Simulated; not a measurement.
Results at the PBE0-D4/def2-TZVP geometry: LUMO energy (B3LYP/def2-TZVPP) -1.86 eV; size of the dipole moment (PBE/def2-TZVPP) 1.57 D; HOMO energy (PBE0/def2-TZVPP) -7.03 eV.

Each molecule was computed in one conformer, which needn't be the lowest.

Problem. Which molecule gave them?
A. `[CH3][AlH][CH2][GaH2]`
B. `C=NC#N`
C. `C[SiH2]C1=C[SiH2]1`
D. `O[C]1([InH2])CC1`

Solution. D. The others give `C[SiH2]C1=C[SiH2]1`: -0.87, 1.11, -7.04; `[CH3][AlH][CH2][GaH2]`: -1.89, 1.11, -7.62; `C=NC#N`: -2.76, 4.28, -8.59.

B3LYP here is the variant with VWN-RPA as its local correlation; programs differ in this.

Wall times of runs on species here: PBE0-D4/def2-TZVP vibrational analysis (3 runs), 42 s to 2.9 min each. They ran on 2 to 4 threads of various AMD EPYC, Arm Neoverse and Intel Xeon processors, plus one NVIDIA H100 GPU for one of the runs. Shared hosts and GPUs; development build.
